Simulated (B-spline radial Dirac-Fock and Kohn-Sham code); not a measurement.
**Form factor and incoherent scattering function of Tl⁴³⁺**

System: Tl⁴³⁺, [Kr] 4d2.

These are calculated numbers from a radial B-spline solver; the model is Dirac-Fock densities. f₀ is the Fourier transform of the spherical electron density, S the Waller-Hartree incoherent function, and s = sin θ/λ.

| s (Å⁻¹) | f₀ | S |
| --- | --- | --- |
| 0 | 38.000 | 0.000 |
| 0.05 | 37.961 | 0.037 |
| 0.06 | 37.943 | 0.053 |
| 0.08 | 37.900 | 0.094 |
| 0.1 | 37.843 | 0.146 |
| 0.12 | 37.775 | 0.210 |
| 0.14 | 37.694 | 0.285 |
| 0.17 | 37.551 | 0.417 |
| 0.21 | 37.318 | 0.631 |
| 0.26 | 36.964 | 0.953 |
| 0.32 | 36.450 | 1.414 |
| 0.39 | 35.738 | 2.039 |
| 0.47 | 34.794 | 2.849 |
| 0.58 | 33.312 | 4.076 |
| 0.7 | 31.521 | 5.496 |
| 0.86 | 28.992 | 7.412 |
| 1.05 | 26.007 | 9.602 |
| 1.28 | 22.707 | 12.043 |
| 1.56 | 19.394 | 14.672 |
| 1.91 | 16.291 | 17.427 |
| 2.33 | 13.550 | 20.063 |
| 2.84 | 10.893 | 22.650 |
| 3.47 | 8.286 | 25.302 |

f₀ starts at the number of electrons, 38, and has fallen to half at s ≈ 1.60 Å⁻¹. The sum of ⟨r²⟩ over the electrons is 2.132 bohr².
